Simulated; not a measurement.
A set of 12 reactions (substitution), with CCSD(T)/CBS values in kJ/mol:

```tsv
reaction	ΔE
`N=[C](N)[GeH3]` + CH₃SH → `CSC(=N)N` + GeH₄	-5.1
`CC(=O)C(C)(C)C(C)C` + `[OH][GaH][Cl]` → `CC(C)[O][GaH][Cl]` + `CC(=O)C(C)C`	37.5
`C=CC(N)=O` + HCl → `C=CC(=O)Cl` + NH₃	41.0
`N/C(F)=C/[SiH3]` + NH₃ → `N/C=C(\N)F` + SiH₄	78.4
`CO[SiH2]CC[Si](F)(F)F` + NH₃ → `CO[SiH2]CN` + `C[Si](F)(F)F`	33.1
`C/C=C/C(C)C` + HCl → `C/C=C/Cl` + `CCC`	30.2
`CC(=O)[SiH2]N` + `CC(=O)O` → `CC(=O)OC(C)=O` + `N[SiH3]`	9.8
`FCCCCl` + NH₃ → `NCCCF` + HCl	23.5
`C/C=[C](\N)[AlH2]` + `CB(O)Br` → `COB(C)Br` + `C=[C](N)[AlH2]`	62.7
`N[CH]([SiH3])[ZnH]` + `N[SiH3]` → `NC([SiH3])N[SiH3]` + `[ZnH2]`	44.4
`N[C](=S)[ZnH]` + CH₃NH₂ → `CNC(N)=S` + `[ZnH2]`	5.8
`CBS` + `C=C1N[SiH2]1` → `C=C1[SiH2]N1C` + `BS`	64.1
```

Isolated molecules relaxed with PBE0-D4/def2-TZVP; ΔE leaves out vibrations. CCSD(T)/CBS is the MP2 limit (def2-TZVPP, def2-QZVPP) plus CCSD(T) − MP2 in def2-TZVPP, frozen cores. This one scheme is used for every species. Double bonds are as drawn, so ΔE can hold a change between cis and trans. DFT in def2-TZVPP. B3LYP here is the variant with VWN-RPA as its local correlation; programs differ in this. For Br, Ga, Ge outer-core shells are correlated without core-valence functions, which leaves a few kJ/mol of doubt a bond. Scalar relativity is left out up to krypton. One conformer a species, not always the lowest. Close contacts that the SMILES don't draw, and that count in the energies: Zn···S 2.57 Å in `N[C](=S)[ZnH]`.

(1) Give the mean, mean absolute and largest difference (level minus CCSD(T)/CBS, kJ/mol) for: r2SCAN-D4, PBE0-D4, ωB97X-V, B2PLYP, B3LYP, HF/def2-TZVPP, MP2/def2-TZVPP, CCSD/def2-TZVPP, CCSD(T)/def2-TZVPP, HF/def2-QZVPP, MP2/def2-QZVPP, SCS-MP2/def2-QZVPP, HF/CBS(def2), CCSD/CBS(def2). (Best estimate.)

The largest T1 diagnostic in the set is 0.019, for `N[C](=S)[ZnH]` (customary mark 0.02).

CCSD(T)/CBS is a level of theory with its own doubt, and the functionals carry their triple-zeta basis error, so these figures describe this set and don't rank the functionals.

Answers

(1) Computed: 
| level | mean | mean absolute | largest |
| --- | --- | --- | --- |
| r2SCAN-D4 | -3.9 | 5.1 | -11.6 |
| PBE0-D4 | -4.0 | 5.1 | -15.5 |
| ωB97X-V | -5.3 | 6.5 | -17.4 |
| B2PLYP | -4.8 | 4.9 | -15.0 |
| B3LYP | -7.8 | 8.2 | -28.1 |
| HF/def2-TZVPP | -9.5 | 13.6 | -34.5 |
| MP2/def2-TZVPP | 0.7 | 4.0 | 10.0 |
| CCSD/def2-TZVPP | -2.1 | 4.1 | -6.8 |
| CCSD(T)/def2-TZVPP | -1.8 | 2.5 | -5.8 |
| HF/def2-QZVPP | -9.4 | 13.4 | -34.7 |
| MP2/def2-QZVPP | 1.8 | 4.1 | 10.1 |
| SCS-MP2/def2-QZVPP | -1.4 | 1.9 | -4.7 |
| HF/CBS(def2) | -9.4 | 13.4 | -34.7 |
| CCSD/CBS(def2) | -0.3 | 1.9 | 5.3 |

Wall times of runs on species here (2 to 25 atoms): PBE0-D4/def2-TZVPP single point (41 runs), 0.2 to 16 s each on 2 to 4 threads, plus one NVIDIA H100 GPU for 7 of the runs; wB97X-V/def2-TZVPP single point (41 runs), 0.6 to 24 s each on 2 to 4 threads, plus one NVIDIA H100 GPU for 7 of the runs; PBE0-D4/def2-TZVP relaxation (41 runs), 0.65 to 64 s each on 2 to 4 threads, plus one NVIDIA H100 GPU for 7 of the runs; PBE0-D4/def2-TZVP vibrational analysis (26 runs), 1.5 s to 5.1 min each on 2 to 4 threads, plus one NVIDIA H100 GPU for one of the runs. They ran on various AMD EPYC, Arm Neoverse and Intel Xeon processors (where recorded). Some hosts and some GPUs were shared, and the program was a development build.
